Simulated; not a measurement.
All-electron atom: Be3+ in 1s1 (the NIST ground configuration).

All-electron calculation, scalar-relativistic Kohn-Sham, PBE, spin-polarised, spherical densities, finite nucleus; open shells are filled with parallel spins first; Fermi nuclear charge, rms radius 2.519 fm. Program: a radial shooting solver on a logarithmic mesh with Libxc functionals.

Energy parts (Ry):
total: -15.96496
kinetic: 15.95936
electron-nucleus: -31.96130
Hartree: 2.48841
exchange-correlation: -2.45143

Orbitals (lengths in bohr, moments of r in powers of bohr):
orbital,occ.,eigenvalue (Ry),<1/r>,<r>,<r^4>
1s up,1,-14.15303,3.995,0.3776,0.09294

The highest occupied level is 1s up at -192.56 eV. The electron density at the nucleus is 20.72 e/bohr^3 (large components only).

Timing: the run behind this took 0.05 s of wall time on one thread (processor not recorded).
